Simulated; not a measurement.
Nudged elastic band run: FH4InO2

Input:

```yaml
crystal:
  periodic: [false, false, false]
  atoms:
    - { symbol: In, position_ang: [-0.142619, -0.318772, -0.254689] }
    - { symbol: H, position_ang: [1.440019, -0.881943, 0.261418] }
    - { symbol: O, position_ang: [-0.490496, 0.621072, -1.963547] }
    - { symbol: O, position_ang: [-1.856292, -0.808924, 0.608781] }
    - { symbol: H, position_ang: [1.521017, 0.601721, 1.144866] }
    - { symbol: F, position_ang: [0.882108, 1.313356, 1.217712] }
    - { symbol: H, position_ang: [0.345381, 0.803555, -2.433885] }
    - { symbol: H, position_ang: [-1.699119, -1.330064, 1.419343] }
basis:
  gaussian: { orbitals: def2-SVP }
hamiltonian:
  xc: lda
neb:
  order_check: false
  images: 5
  f_tol: 0.03
  max_iterations: 60
  final_atoms:
    - { symbol: In, position_ang: [-0.51918199, 0.1428327, -0.19452732] }
    - { symbol: H, position_ang: [1.77594404, -0.8512056, 0.45807587] }
    - { symbol: O, position_ang: [-0.22085992, 0.39363525, -2.124915] }
    - { symbol: O, position_ang: [-1.71041423, -1.16323101, 0.67373962] }
    - { symbol: H, position_ang: [1.63885833, -0.14035735, 0.7878455] }
    - { symbol: F, position_ang: [0.36524771, 1.44122807, 1.00456842] }
    - { symbol: H, position_ang: [0.36748813, 1.16751699, -2.2422546] }
    - { symbol: H, position_ang: [-1.69708306, -0.99041806, 1.63746651] }
  initial_path:
    images:
      - { positions_ang: [[-0.142619, -0.318772, -0.254689], [1.440019, -0.881943, 0.261418], [-0.490496, 0.621072, -1.963547], [-1.856292, -0.808924, 0.608781], [1.521017, 0.601721, 1.144866], [0.882108, 1.313356, 1.217712], [0.345381, 0.803555, -2.433885], [-1.699119, -1.330064, 1.419343]] }
      - { positions_ang: [[-0.22190794, -0.28840116, -0.27958431], [1.52895918, -0.80390585, 0.33710122], [-0.45298512, 0.57375962, -2.02256838], [-1.84667905, -0.90322893, 0.61875574], [1.49493456, 0.47148599, 1.05778415], [0.85121811, 1.27222978, 1.19652097], [0.34857795, 0.89565589, -2.3823741], [-1.70211869, -1.21759435, 1.47436372]] }
      - { positions_ang: [[-0.30119689, -0.25803032, -0.30447961], [1.61789936, -0.72586869, 0.41278443], [-0.41547425, 0.52644725, -2.08158976], [-1.83706609, -0.99753385, 0.62873048], [1.46885212, 0.34125097, 0.97070229], [0.82032823, 1.23110355, 1.17532994], [0.35177491, 0.98775679, -2.33086321], [-1.70511838, -1.1051247, 1.52938444]] }
      - { positions_ang: [[-0.38048583, -0.22765947, -0.32937492], [1.70683954, -0.64783154, 0.48846765], [-0.37796337, 0.47913487, -2.14061114], [-1.82745314, -1.09183878, 0.63870521], [1.44276968, 0.21101596, 0.88362044], [0.78943834, 1.18997733, 1.1541389], [0.35497186, 1.07985768, -2.27935231], [-1.70811807, -0.99265505, 1.58440516]] }
      - { positions_ang: [[-0.42671788, -0.10416208, -0.28442572], [1.72987437, -0.71562289, 0.47833706], [-0.32559556, 0.450635, -2.13537909], [-1.78844017, -1.11563619, 0.65038335], [1.50813257, 0.09389152, 0.85169546], [0.64804147, 1.27372758, 1.10428207], [0.35914395, 1.10907745, -2.26698641], [-1.70443974, -0.99190938, 1.60209228]] }
      - { positions_ang: [[-0.47294994, 0.01933531, -0.23947652], [1.7529092, -0.78341424, 0.46820646], [-0.27322774, 0.42213512, -2.13014704], [-1.7494272, -1.1394336, 0.66206149], [1.57349545, -0.02323291, 0.81977048], [0.50664459, 1.35747782, 1.05442525], [0.36331604, 1.13829722, -2.2546205], [-1.7007614, -0.99116372, 1.61977939]] }
      - { positions_ang: [[-0.51918199, 0.1428327, -0.19452732], [1.77594404, -0.8512056, 0.45807587], [-0.22085992, 0.39363525, -2.124915], [-1.71041423, -1.16323101, 0.67373962], [1.63885833, -0.14035735, 0.7878455], [0.36524771, 1.44122807, 1.00456842], [0.36748813, 1.16751699, -2.2422546], [-1.69708306, -0.99041806, 1.63746651]] }
```

Launched with:

```bash
$ dft run input.yaml --threads 2 --pin off --max-ram 3072MiB --backend cpu --events-out ev --progress --plain --runs-dir out
```

Output, in part (warnings, iteration lines, the closing report on the highest movable image, with atoms numbered from 0):

```
NEB end point (image 0): max|allowed force component| = 2.591e-2 eV/Å (the criterion of neb.relax_end_points is 1.000e-2)
NEB end point (image 6): max|allowed force component| = 1.483e-2 eV/Å (the criterion of neb.relax_end_points is 1.000e-2)
NEB iter   1: max|band force component| = 3.647e0 eV/Å  barrier→ = 0.6970 eV  barrier← = 0.6658 eV  Δτ_max = 0.2000 Å  (192 SCF iters)
NEB iter   2: max|band force component| = 1.385e0 eV/Å  barrier→ = 0.3827 eV  barrier← = 0.3515 eV  Δτ_max = 0.1900 Å  (171 SCF iters)
NEB iter   3: max|band force component| = 8.236e-1 eV/Å  barrier→ = 0.3408 eV  barrier← = 0.3097 eV  Δτ_max = 0.1944 Å  (162 SCF iters)
NEB iter   4: max|band force component| = 8.995e-1 eV/Å  barrier→ = 0.3286 eV  barrier← = 0.2974 eV  Δτ_max = 0.1015 Å  (158 SCF iters)
NEB iter   5: max|band force component| = 2.986e0 eV/Å  barrier→ = 0.3141 eV  barrier← = 0.2829 eV  Δτ_max = 0.0507 Å  (157 SCF iters)
NEB iter   6: max|band force component| = 8.369e-1 eV/Å  barrier→ = 0.3130 eV  barrier← = 0.2818 eV  Δτ_max = 0.0979 Å  (152 SCF iters)
NEB iter   7: max|band force component| = 3.647e-1 eV/Å  barrier→ = 0.3191 eV  barrier← = 0.2880 eV  CI = image 3  Δτ_max = 0.0898 Å  (148 SCF iters)
NEB iter   8: max|band force component| = 3.136e-1 eV/Å  barrier→ = 0.3616 eV  barrier← = 0.3304 eV  CI = image 3  Δτ_max = 0.0296 Å  (150 SCF iters)
NEB iter   9: max|band force component| = 1.177e-1 eV/Å  barrier→ = 0.3540 eV  barrier← = 0.3229 eV  CI = image 3  Δτ_max = 0.0165 Å  (147 SCF iters)
NEB iter  10: max|band force component| = 4.625e-2 eV/Å  barrier→ = 0.3540 eV  barrier← = 0.3228 eV  CI = image 3  Δτ_max = 0.0095 Å  (150 SCF iters)
NEB iter  11: max|band force component| = 1.767e-2 eV/Å  barrier→ = 0.3539 eV  barrier← = 0.3228 eV  CI = image 3  Δτ_max = 0.0000 Å  (287 SCF iters)
Total energy: -11988.24092352 eV, -440.5597280178 hartree
Atom 0 at    -0.343876    -0.100778    -0.239865 Å, force    -0.002120     0.001292     0.005795 eV/Å
Atom 1 at     1.513014    -0.677099     0.387377 Å, force    -0.003149     0.000822     0.004763 eV/Å
Atom 2 at    -0.327972     0.505216    -2.113521 Å, force    -0.001700    -0.000437    -0.001966 eV/Å
Atom 3 at    -1.797139    -1.061804     0.678678 Å, force     0.005332     0.002179     0.000898 eV/Å
Atom 4 at     1.378027     0.193534     0.838686 Å, force    -0.000327    -0.004371    -0.001558 eV/Å
Atom 5 at     0.685861     1.216776     1.088051 Å, force     0.002006     0.003157    -0.007533 eV/Å
Atom 6 at     0.485430     1.024431    -2.274404 Å, force     0.001530     0.001982     0.002304 eV/Å
Atom 7 at    -1.593347    -1.100275     1.634998 Å, force    -0.001572    -0.004624    -0.002704 eV/Å
Dipole moment:     0.348343    -0.046048     0.141608 e Å
```

The run converged. A vibrational analysis at the climbing image gives one clearly imaginary mode, 647i cm⁻¹: a first-order saddle point. The orbitals stay closed-shell, which can raise the energy where a bond breaks towards radicals; this wasn't checked here.

Final band (atoms are numbered from 1 in the order of the input):

| image | path coordinate (Å) | energy (kJ/mol) | In1–H2 (Å) | H5–F6 (Å) | H2–H5 (Å) |
| --- | --- | --- | --- | --- | --- |
| 0 | 0.00 | 0.0 | 1.76 | 0.96 | 1.73 |
| 1 | 0.34 | 2.4 | 1.78 | 0.97 | 1.57 |
| 2 | 0.68 | 14.1 | 1.86 | 1.02 | 1.29 |
| 3 | 1.03 | 34.1 | 2.04 | 1.26 | 0.99 |
| 4 | 1.31 | 20.1 | 2.23 | 1.55 | 0.85 |
| 5 | 1.60 | 6.1 | 2.45 | 1.82 | 0.81 |
| 6 | 1.88 | 3.0 | 2.58 | 2.04 | 0.80 |

Time of the run: 31 s on 2 threads of INTEL(R) XEON(R) PLATINUM 8581C CPU @ 2.10GHz (Emerald Rapids), on a shared host, peak memory 0.14 GiB.
